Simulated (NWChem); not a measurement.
Species: AlH5O3; SMILES of its parts O.[OH][AlH][OH]

```xyz
9

Al     0.2228    -0.0585    -0.4492
H      0.4768    -0.2638    -2.0027
O     -0.1376    -1.4354     0.5460
H      0.2277    -2.3148     0.4545
O      0.8999     1.3262     0.3514
H      1.7568     1.7184     0.1872
O     -1.5617     0.6517     0.0330
H     -1.2581     1.4129     0.5600
H     -1.8142    -0.0448     0.6654
```
Atoms are numbered in this order, from 1.

Program: NWChem. Pople sets run with spherical d functions. All runs use the structure optimised with PBE0/def2-SVP. Atomic charges in e: unrestrained fits to the electrostatic potential beside Mulliken populations; buried atoms are poorly determined by the fit.

For level B3LYP/def2-SVP:

```yaml
ESP Al1: 0.97
Mulliken Al1: 0.68
ESP O3: -0.83
Mulliken O3: -0.51
ESP O5: -0.82
Mulliken O5: -0.51
ESP O7: -0.62
Mulliken O7: -0.21
```

### Question
Estimate the same quantities for level Hartree-Fock/6-31G*.

### Answer
| Property | Value |
|---|---|
| ESP Al1 | 1.15 |
| Mulliken Al1 | 1.15 |
| ESP O3 | -0.93 |
| Mulliken O3 | -1.00 |
| ESP O5 | -0.93 |
| Mulliken O5 | -1.00 |
| ESP O7 | -0.74 |
| Mulliken O7 | -0.93 |
